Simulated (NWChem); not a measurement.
```
                SMILES    formula  geometry optimised at
-  -------------------  ---------  ---------------------
A  C(=C(Cl)[SiH2]Cl)=C  C3H4Cl2Si          PBE0/def2-SVP
B  C(Cl)(=C=CCl)[SiH3]  C3H4Cl2Si          PBE0/def2-SVP
C        CO[Si](N)(F)F  CH5F2NOSi          PBE0/def2-SVP
D        CN[Si](O)(F)F  CH5F2NOSi          PBE0/def2-SVP
```

Q: Rank by dipole moment, lowest first, as NWChem gives it at LDA (Slater exchange, VWN5)/def2-SVP. Flexible species stand in one conformer each, which need not be the lowest.

A: B (1.20 D), A (2.33 D), C (3.26 D), D (3.52 D)
